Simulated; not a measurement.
Species: the oxygen ion O4+. Configuration: 2s2 3d2 (not the ground configuration).

Method: scalar-relativistic Kohn-Sham, PBEsol, spin-polarised, spherical densities, finite nucleus; open shells are filled with parallel spins first; Fermi nuclear charge, rms radius 2.6991 fm; computed with a radial shooting solver on a logarithmic mesh with Libxc functionals.

Energy parts (hartree):
total: -18.75603
kinetic: 18.69106
electron-nucleus: -41.43343
Hartree: 6.01608
exchange-correlation: -2.02974

Orbitals (lengths in bohr, moments of r in powers of bohr; r(max) is where P^2 peaks):
orbital,occ.,eigenvalue (hartree),r(max)
2s up,1,-5.24231,0.6731
2s down,1,-5.16936,0.6686
3d up,2,-1.46636,1.434

The highest occupied level is 3d up at -39.902 eV. The density falls to 0.001 e/bohr^3 at r = 3.22 bohr. Spin moment in Bohr magnetons: 2. Summed over all electrons, <r^2> = 8.253 bohr^2, which gives a Langevin (diamagnetic) susceptibility term of -6.54 x 10^-6 cm^3/mol.

Run time: the calculation behind this took 0.05 s (wall time) on one thread of Arm Neoverse V2. The host was shared, so the time is rough.
